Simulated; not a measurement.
Several settings on one geometry of Au(NCMe)(OH) (C2H4AuNO) (that of the charge 0 singlet, PBE0-D4/def2-SVP). The program on 2 threads of Arm Neoverse V1 on a shared host; times are rough.

```tsv
atom	x (Å)	y (Å)	z (Å)
Au1	-0.0087	0.0553	-2.2470
N2	-0.0274	0.0795	-0.2865
C3	-0.0390	0.0822	0.8674
C4	-0.0547	0.0867	2.3142
H5	-0.5948	0.9724	2.6794
H6	0.9738	0.1109	2.7033
H7	-0.5580	-0.8167	2.6885
O8	-0.0354	0.1225	-4.1860
H9	0.3442	-0.6929	-4.5333
```

Totals from different functionals, basis sets or treatments of relativity can't be compared as stabilities.

In the def2 sets Au takes a core potential; there is no spin–orbit coupling.

The spins typed aren't always the lowest for that charge.

Problem. Give the basis size and estimate the energy, ⟨S²⟩, dipole and time of these runs.

```
run                     method  charge    state                                                                                                                further keys
  1  RKS LDA (SPW92)/def2-TZVP       0  singlet               final_grid: {core_spheres: 20, valence_spheres: 16, degree: 47}; scf: {lower_state_search: off}; forces asked
  2           UKS B97/def2-SVP      -1  doublet  final_grid: {core_spheres: 8, valence_spheres: 7, degree: 23}; accuracy: high; scf: {omitted_lower_state_checks: [starts]}
  3     UKS r2SCAN50/def2-SVPD      -1  doublet                                                                   scf: {omitted_lower_state_checks: [starts]}; forces asked
  4  UKS LDA (SPW92)/def2-TZVP      -1  doublet                                                                                 scf: {omitted_lower_state_checks: [starts]}
  5              RHF/def2-TZVP       0  singlet                                                                   scf: {omitted_lower_state_checks: [starts]}; forces asked
  6    RKS rPW86-PBE/def2-SVPD       0  singlet                                                                   scf: {omitted_lower_state_checks: [starts]}; forces asked
```

Solution. 
```json
{"run": "1", "functions": "188", "energy (Eh)": "-342.5338", "⟨S²⟩": "–", "dipole (D)": "8.26", "wall time": "2.6 s"}
{"run": "2", "functions": "108", "energy (Eh)": "-344.0645", "⟨S²⟩": "0.75", "dipole (D)": "–", "wall time": "11 s"}
{"run": "3", "functions": "150", "energy (Eh)": "-343.9054", "⟨S²⟩": "0.75", "dipole (D)": "–", "wall time": "69 s"}
{"run": "4", "functions": "188", "energy (Eh)": "-342.5039", "⟨S²⟩": "0.75", "dipole (D)": "–", "wall time": "4.3 s"}
{"run": "5", "functions": "188", "energy (Eh)": "-342.2432", "⟨S²⟩": "–", "dipole (D)": "10.73", "wall time": "3.4 s"}
{"run": "6", "functions": "150", "energy (Eh)": "-344.8218", "⟨S²⟩": "–", "dipole (D)": "8.38", "wall time": "8 s"}
```

The highest occupied level of an anion often lies above zero with these methods, and sets without diffuse functions describe the outer electron poorly.
